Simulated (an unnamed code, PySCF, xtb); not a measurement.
Reaction R1 + R2 → P1, each structure at its B3LYP-D3(BJ)/def2-TZVP stationary point, reached from a drawn start (curvature not checked).
R1: H2O (SMILES O), charge 0, multiplicity 1.
R2, H4MoO5 (SMILES O.[O]=[Mo](=[O])([OH])[OH]) (charge 0, multiplicity 1):
```xyz
10

Mo     0.385    -1.064     0.077
O      1.187     0.143     0.968
O      1.509    -2.072    -0.684
O     -0.641    -0.193    -1.206
O     -0.708    -2.072     1.233
H     -0.748     0.777    -1.055
H     -0.741    -3.035     1.230
O     -0.429     2.345    -0.236
H     -0.069     3.094    -0.723
H      0.254     2.077     0.397
```
P1, H6MoO6 (SMILES O.O.[O]=[Mo](=[O])([OH])[OH]) (charge 0, multiplicity 1):
| atom | x (Å) | y (Å) | z (Å) |
|---|---|---|---|
| Mo | -0.3859 | 0.3052 | 0.5083 |
| O | 0.1654 | 1.3419 | 1.7353 |
| O | 0.9175 | -0.1490 | -0.5044 |
| O | -1.8912 | 0.9569 | -0.4184 |
| O | -0.9512 | -1.2744 | 1.2941 |
| H | -1.8196 | 1.8218 | -0.8426 |
| H | -0.5979 | -2.0971 | 0.8756 |
| O | 0.3099 | 2.6689 | -0.7550 |
| H | 1.0656 | 2.3185 | -1.2429 |
| H | 0.6719 | 3.0422 | 0.0593 |
| O | 0.4563 | -3.0335 | -0.2330 |
| H | 1.1233 | -3.6233 | 0.1332 |
| H | 0.9359 | -2.2783 | -0.6095 |

| level | reaction energy (kJ/mol) |
|---|---|
| GFN2-xTB | -76.1 |
| HF/def2-QZVPPD | -11.8 |
| PBE/def2-TZVPPD | -26.1 |
| PBE-D3(BJ)/def2-TZVPPD | -33.5 |
| BLYP-D3(BJ)/def2-TZVPPD | -31.2 |
| revPBE-D4/def2-TZVPPD | -30.0 |
| r2SCAN-D4/def2-TZVPPD | -39.2 |
| BHLYP/def2-TZVPPD | -24.6 |
| BHLYP-D3(BJ)/def2-TZVPPD | -35.0 |
| BHLYP-D4/def2-TZVPPD | -33.2 |
| CAM-B3LYP-D4/def2-TZVPPD | -33.5 |
| MP2/def2-SVPD | -32.4 |
| MP2/def2-TZVPPD | -24.6 |
| MP2/CBS(def2-TZVPPD, def2-QZVPPD) + ΔCCSD(T)/def2-SVPD | -32.0 |

P less R. No zero-point or thermal terms; no spin–orbit coupling. One arrangement of each flexible species, with no search for the lowest. No counterpoise correction.

Frozen-core correlation throughout. CBS: X⁻³ extrapolation of the correlation energy, Hartree–Fock from the larger set.

Codes used: unnamed code (Gaussian orbitals); PySCF for the D3/D4 terms; xtb for the GFN methods. All values are computed, each at the level named. Elements past Kr take the def2 small-core potentials, without spin–orbit coupling.

The unnamed code is an electronic-structure program.
